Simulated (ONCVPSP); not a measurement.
**U (Z = 92): ONCV pseudisation with PBE, fully relativistic reference atom.**

U (Z = 92), optimised norm-conserving Vanderbilt (ONCV), made with ONCVPSP 4.0.1 (PBE, fully relativistic). Core [Xe] 4f14 5d10, reference 5f2 6s2 6p6 6d2 7s2. Waves: 6s+7s: rc 2.40 bohr, ncon 4, nbas 7, qcut 6.4 1/bohr, 2 projectors; 6p: rc 2.30 bohr, ncon 4, nbas 8, qcut 6.4 1/bohr, 3 projectors, debl 2.7 Ha; 6d: rc 3.60 bohr, ncon 4, nbas 9, qcut 4.3 1/bohr, 1 projector; 5f: rc 1.30 bohr, ncon 3, nbas 7, qcut 9.4 1/bohr, 2 projectors, debl 2 Ha. Local part: polynomial inside 1.10 bohr (lpopt 5, dvloc0 3 Ha). Core correction: none.

Open shells are filled in proportion to 2j + 1.

- Cutoffs needed: 44 Ha and 126 Ha (the cutoffs (Ha) at which the residual kinetic energy of the hardest occupied pseudo-wave falls to 1 and 0.1 mHa per electron)
- Ghost test: ghosts flagged at negative energy: s at -273.5 eV, d5/2 at -8.6 eV, d3/2 at -1.69 eV; GHOST(+) flagged for p3/2 at 36.7 eV, p1/2 at 116.3 eV; a true bound ghost makes a file unfit for plane-wave use
- Configuration tests: 3 of 4 tests not solved or not reliable

Timing: the ONCVPSP run behind this took 7.4 s of wall time on one thread (processor not recorded).
